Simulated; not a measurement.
`CCN1BC1` + `BNC` → `BN(C)CC` + `B1CN1`  (substitution at a C–N bond)

Program: an electronic-structure code. Geometries: PBE0-D4/def2-TZVP. ΔE: electronic, gas phase. CCSD(T)/CBS adds triple-zeta CCSD(T) − MP2 to the extrapolated MP2 energy (def2 sets, frozen cores). This one scheme is used for every species. DFT in def2-TZVPP. B3LYP here is the variant with VWN-RPA as its local correlation; programs differ in this. One conformer a species, not always the lowest.

`CCN1BC1`:

Z-matrix (Å, degrees):
```
C
C 1 1.514
H 1 1.092 2 110.8
H 1 1.092 2 110.5 3 120.0
H 1 1.092 2 110.8 3 -119.9
N 2 1.426 1 111.4 3 60.0
H 2 1.097 1 110.5 3 -61.3
H 2 1.098 1 110.5 3 -178.8
C 6 1.463 2 134.8 1 180.0
B 6 1.341 2 157.6 1 0.0
H 9 1.092 6 116.4 2 -68.9
H 9 1.092 6 116.4 2 68.9
H 10 1.184 6 145.0 2 -0.0
```

`BNC`:

Cartesian coordinates in Å:
```
B 1.084 0.568 0.696
N 0.408 -0.297 -0.145
C -1.003 -0.283 -0.452
H 0.471 1.436 1.249
H 2.263 0.423 0.847
H 0.921 -1.029 -0.612
H -1.476 0.535 0.091
H -1.180 -0.134 -1.521
H -1.488 -1.218 -0.155
```

`BN(C)CC`:

Z-matrix (Å, degrees):
```
C
N 1 1.447
H 1 1.096 2 110.8
H 1 1.096 2 110.8 3 119.3
H 1 1.088 2 109.9 3 -120.3
C 2 1.455 1 111.5 3 -59.6
B 2 1.386 1 122.0 3 120.4
C 6 1.510 2 115.7 1 -179.6
H 6 1.099 2 108.0 1 -56.6
H 6 1.099 2 108.0 1 57.3
H 7 1.194 2 120.9 1 -180.0
H 7 1.198 2 118.0 1 0.1
H 8 1.092 6 109.0 2 179.8
H 8 1.091 6 111.7 2 60.3
H 8 1.091 6 111.7 2 -60.6
```

`B1CN1`:

Cartesian coordinates in Å:
```
B 0.698 0.294 0.582
C -0.133 -0.681 -0.311
N -0.402 0.736 -0.045
H 1.587 0.597 1.301
H 0.183 -0.937 -1.322
H -0.828 -1.400 0.123
H -1.105 1.392 -0.328
```

```
             level  ΔE (kcal/mol)  difference from CCSD(T)/CBS
            PBE-D4            4.6                          1.0
         r2SCAN-D4            4.4                          0.8
           PBE0-D4            4.5                          0.9
          B3LYP-D4            4.9                          1.3
           ωB97X-V            4.1                          0.5
           ωB97M-V            3.7                          0.1
            B2PLYP            5.0                          1.4
               PBE            5.2                          1.6
            r2SCAN            4.5                          0.9
              PBE0            4.9                          1.3
             B3LYP            5.8                          2.2
     HF/def2-TZVPP            6.5                          2.9
    MP2/def2-TZVPP            3.9                          0.3
SCS-MP2/def2-TZVPP            4.4                          0.8
   CCSD/def2-TZVPP            4.0                          0.4
CCSD(T)/def2-TZVPP            3.7                          0.1
     HF/def2-QZVPP            6.5                          2.9
    MP2/def2-QZVPP            3.9                          0.3
SCS-MP2/def2-QZVPP            4.4                          0.8
      HF/CBS(def2)            6.5                          2.9
     MP2/CBS(def2)            3.9                          0.3
    CCSD/CBS(def2)            4.0                          0.4
       CCSD(T)/CBS            3.6                            0
```

Largest T1 diagnostic among the species: 0.013.

In def2-TZVPP, CCSD(T) changes the Hartree–Fock value by −2.8 kcal/mol (the triples alone add −0.3 kcal/mol) and MP2 changes it by −2.6 kcal/mol. The D4 term adds −0.8 kcal/mol with B3LYP and −0.4 kcal/mol with PBE0; it sums over pairs of atoms, weighted by their polarisabilities, and B3LYP, whose exchange is more repulsive, gets the larger term.

CCSD(T)/CBS has its own doubt, a few kJ/mol and more with outer-core shells, so smaller differences from it don't rank the levels.

Wall-clock times of runs on species here (7 to 15 atoms): PBE0-D4/def2-TZVPP single point (4 runs), 0.85 to 10 s each on 2 to 4 threads; B3LYP-D4/def2-TZVPP single point (4 runs), 1.1 to 17 s each on 2 to 4 threads; r2SCAN-D4/def2-TZVPP single point (4 runs), 1.4 to 12 s each on 2 to 4 threads; PBE0-D4/def2-TZVP relaxation (4 runs), 4.7 to 60 s each on 2 to 4 threads; PBE0-D4/def2-TZVP vibrational analysis (3 runs), 28 s to 17 min each on 2 to 4 threads; CCSD(T)/def2-QZVPP single point, 8.6 min on 2 threads. They ran on various Arm Neoverse and Intel Xeon processors. The hosts were shared, and the program was a development build.
